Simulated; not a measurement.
Reaction (substitution at a C–S bond): `[SiH3]SC[SiH2]Cl` + `BO` → `BOC[SiH2]Cl` + `[SiH3]S`

Gas-phase electronic energies from the program, PBE0-D4/def2-TZVP geometries. CCSD(T)/CBS adds triple-zeta CCSD(T) − MP2 to the extrapolated MP2 energy (def2 sets, frozen cores). This one scheme is used for every species. DFT in def2-TZVPP. B3LYP here is the variant with VWN-RPA as its local correlation; programs differ in this. Each species was taken in one conformer, which may not be the lowest.

Task: Is it downhill or uphill in electronic energy at CCSD(T)/CBS, and by how much? (An estimate is asked.)

Result: Computed: Uphill: ΔE = +49.2 kJ/mol.

Task: What do these levels give: r2SCAN-D4, ωB97M-V, B2PLYP, PBE0, B3LYP, HF/def2-TZVPP, MP2/def2-TZVPP, SCS-MP2/def2-TZVPP, MP2/def2-QZVPP, SCS-MP2/def2-QZVPP, HF/CBS(def2), MP2/CBS(def2)? (Best estimate.)

Result: Computed: r2SCAN-D4 44.7, ωB97M-V 45.7, B2PLYP 39.2, PBE0 41.8, B3LYP 31.4, HF/def2-TZVPP 27.1, MP2/def2-TZVPP 53.8, SCS-MP2/def2-TZVPP 46.0, MP2/def2-QZVPP 56.8, SCS-MP2/def2-QZVPP 48.8, HF/CBS(def2) 26.4, MP2/CBS(def2) 59.2 kJ/mol.

Largest T1 diagnostic among the species: 0.014.

The D4 term adds +12.8 kJ/mol with B3LYP and +7.1 kJ/mol with PBE0; it sums over pairs of atoms, weighted by their polarisabilities, and B3LYP, whose exchange is more repulsive, gets the larger term. In def2-TZVPP, CCSD(T) changes the Hartree–Fock value by +16.7 kJ/mol (the triples alone add +3.2 kJ/mol) and MP2 changes it by +26.8 kJ/mol.

Wall times of runs on species here (5 to 12 atoms): PBE0-D4/def2-TZVPP single point (4 runs), 0.65 to 6 s each; CCSD(T)/def2-TZVPP single point (4 runs), 2.5 s to 3.3 min each. They ran on 2 to 4 threads of Arm Neoverse V2 or Intel Xeon Platinum 8375C (where recorded). Some hosts were shared with other jobs. The program was a development build.
